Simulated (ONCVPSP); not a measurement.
# neodymium: ONCV pseudisation with PBE, scalar-relativistic reference atom.

- Element: Nd
- Generator: ONCVPSP 4.0.1
- Type: optimised norm-conserving Vanderbilt (ONCV)
- Functional: PBE
- Relativity: scalar-relativistic
- Frozen core: [Kr] 4d10
- Valence charge: 14
- Reference configuration: 4f4 5s2 5p6 6s2
- Partial waves: 5s+6s: rc 1.85 bohr, ncon 3, nbas 6, qcut 8.3 1/bohr, 3 projectors, debl 1 Ha; 5p: rc 0.80 bohr, ncon 3, nbas 7, qcut 11.7 1/bohr, 3 projectors, debl 1.8 Ha; d scattering state at 0.23 Ha: rc 1.85 bohr, ncon 3, nbas 7, qcut 4.6 1/bohr, 2 projectors, debl 1.9 Ha; 4f: rc 1.15 bohr, ncon 3, nbas 8, qcut 15.5 1/bohr, 3 projectors, debl 0.8 Ha
- Local potential: polynomial inside 0.70 bohr (lpopt 5, dvloc0 0 Ha)
- Core correction: none

All-electron outer shells of the reference configuration (PBE, scalar-relativistic, ld1.x):

| shell | level (eV) | outermost node (bohr) | outermost maximum (bohr) |
| --- | --- | --- | --- |
| 5s | -40.46 | 0.72 | 1.32 |
| 5p | -22.09 | 0.77 | 1.50 |
| 6s | -3.50 | 1.77 | 3.78 |
| 4f | -1.75 | – | 0.67 |

(1) Does the generator finish with these settings?

## Answers

(1) No. ONCVPSP 4.0.1 stopped with "ERROR pspot: first pseudo wave function has node, program will stop": the optimised pseudo-wave of the first projector has a node, so the radial equation cannot be inverted for a potential. It happened in the s channel.

The ONCVPSP run behind this lasted 0.3 s of wall time on one thread (processor not recorded).
